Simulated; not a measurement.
Isoelectronic series with 9 electrons, all held in the configuration [He] 2s2 2p5, which need not be the ground one along the series. Method: scalar-relativistic Kohn-Sham, BLYP, spin-polarised, spherical densities, finite nucleus; open shells are filled with parallel spins first (spin-orbit coupling, left out, can overturn this in heavy ions); Fermi nuclear charge, rms radius of each element as measured or else 0.836 A^(1/3) + 0.57 fm; computed with a radial shooting solver on a logarithmic mesh with Libxc functionals. Total energies (hartree) and orbital eigenvalues (hartree):

| ion | E (hartree) | 2p down | 2p up | 2s down | 2s up |
|---|---|---|---|---|---|
| F | -99.85196 | -0.37599 | -0.43595 | -1.05960 | -1.12280 |
| Cl8+ | -433.77685 | -13.78387 | -13.96206 | -15.90203 | -16.05872 |
| Mn16+ | -1012.47193 | -43.42910 | -43.72286 | -47.22089 | -47.47035 |
| As24+ | -1841.47137 | -89.39073 | -89.80005 | -95.38050 | -95.72334 |
| Nb32+ | -2929.14137 | -151.9390 | -152.4647 | -161.1107 | -161.5489 |
| In40+ | -4286.96799 | -231.4515 | -232.0951 | -245.4568 | -245.9935 |
| La48+ | -5930.1944 | -328.4097 | -329.1731 | -349.8466 | -350.4859 |
| Tb56+ | -7878.7702 | -443.4023 | -444.2878 | -476.2002 | -476.9474 |
| Ta64+ | -10158.7085 | -577.1320 | -578.1425 | -627.0949 | -627.9565 |
| Tl72+ | -12804.5403 | -730.4244 | -731.5633 | -806.0458 | -807.0301 |
| Ac80+ | -15862.1218 | -904.2401 | -905.5116 | -1017.888 | -1019.005 |
| Bk88+ | -19394.7761 | -1099.688 | -1101.097 | -1269.510 | -1270.772 |
| Db96+ | -23491.4056 | -1318.045 | -1319.597 | -1570.950 | -1572.371 |

Timing: 13 timed runs behind this needed 0.08 to 0.15 s of wall time each (median 0.08 s), on one thread (processor not recorded).
